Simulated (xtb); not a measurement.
C₃H₁₀Si, charge +1, doublet, at a GFN2-xTB geometry (a state made from the parent by changing its charge; the spin is typed, not shown lowest); GFN2-xTB with ALPB(water) run with xtb.

This input is right and runs as meant.

The xtb input:
```
$ xtb mol.xyz --gfn 2 --chrg 1 --uhf 1 --alpb water --json

# file mol.xyz
14

Si    -0.09004045     0.19550955     0.40782768
C     -0.75572686     1.48807674    -0.85697543
C      1.59996491    -0.20928248    -0.50392491
C     -0.68829051    -1.62051310     0.64814800
H     -0.23332220     0.83002552     1.72473783
H     -0.71155802     1.09867282    -1.87078784
H     -1.79130555     1.69404878    -0.59559516
H     -0.20264979     2.42342105    -0.81968458
H      2.16687217    -0.87585565     0.13653713
H      1.42900590    -0.67939526    -1.46720735
H      2.13212562     0.72584380    -0.63897701
H     -0.64059043    -2.17269530    -0.28685009
H     -1.72028968    -1.57954478     0.98942010
H     -0.10340694    -2.15134165     1.39533344
```

It converges to -12.82253 Eh.

Edit:
```diff
 14
-
```

Q: What happens when this is run?

A: The XYZ file lacks its comment line. The program stops before any SCF cycle: `-1- Error: Atom number missmatch in xyz file`.

Edit:
```diff
 # file mol.xyz
-14
+15
```

Q: What happens when this is run?

A: The first line of the XYZ file counts one atom too many. The program stops before any SCF cycle: `-1- Error: Atom number missmatch in xyz file`.

Edit:
```diff
-$ xtb mol.xyz --gfn 2 --chrg 1 --uhf 1 --alpb water --json
+$ xtb mol.xyz --gfn 2 --chrg 1 --uhf 1 --alpb c2s --json
```

Q: Predict the outcome of the edited job.

A: The solvent name is misspelt. The program stops before any SCF cycle: `-1- solv_model_loadInternalParam: solvent: 'c2s' is not parametrized`.

Edit:
```diff
-$ xtb mol.xyz --gfn 2 --chrg 1 --uhf 1 --alpb water --json
+$ xtb mol.xyz --gfn 2 --chrg 1 --uhf 1 --json
 # file mol.xyz
-14
+13
```

Q: What happens when this is run?

A: The first line of the XYZ file counts one atom too few, so the last H is not read. The command also drops `--alpb water`, so this is C₃H₉Si⁺ in the gas phase. The run ends without an error, but with the wrong result: -12.13915 Eh against -12.82253 Eh for the correct input in water (428.8 kcal/mol). Most of the difference comes from the missing atom, and part from the missing solvent: the solvation term of the correct run is -0.083 Eh. Signs: gap 0.08 eV in place of 5.22 eV; gradient norm 0.077 Eh/bohr in place of 0.004 Eh/bohr.
